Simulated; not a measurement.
Program: an electronic-structure code.

Input:

```yaml
crystal:
  periodic: [false, false, false]
  atoms:
    - { symbol: S, position_ang: [-1.4636, 0.5078, 0.2406] }
    - { symbol: Ge, position_ang: [0.4284, -0.5141, 0.3703] }
    - { symbol: Cl, position_ang: [1.663, 0.0731, -1.3016] }
    - { symbol: H, position_ang: [-1.7073, 0.0074, -1.0393] }
    - { symbol: H, position_ang: [1.1294, -0.1478, 1.6885] }
magnetization:
  spin_polarized: true
  initial_magnetization: 1
basis:
  gaussian: { orbitals: def2-SVP }
hamiltonian:
  xc: pbe0
neb:
  order_check: false
  images: 9
  f_tol: 0.05
  max_iterations: 8
  initial_path: idpp
  final_atoms:
    - { symbol: S, position_ang: [-1.4636, 0.5078, 0.2406] }
    - { symbol: Ge, position_ang: [0.4284, -0.5141, 0.3703] }
    - { symbol: Cl, position_ang: [1.663, 0.0731, -1.3016] }
    - { symbol: H, position_ang: [-1.7073, 0.0074, -1.0393] }
    - { symbol: H, position_ang: [1.1294, -0.1478, 1.6885] }
```

Command:

```bash
$ dft run input.yaml --threads 2 --pin off --max-ram 3072MiB --backend cpu --events-out ev --progress --plain --runs-dir out
```

**Question.** What does the program answer?

**Answer.** The program refused the input.

```
Error: invalid value for `neb.final_atoms`: is identical to crystal.atoms — the two endpoints must differ for a path to exist
```

The PBE0/def2-SVP path search behind this (5 atoms in its input) lasted 0.02 s of wall time on 2 threads of AMD EPYC 9R45 (Zen 5). The host was shared, and the program was a development build.
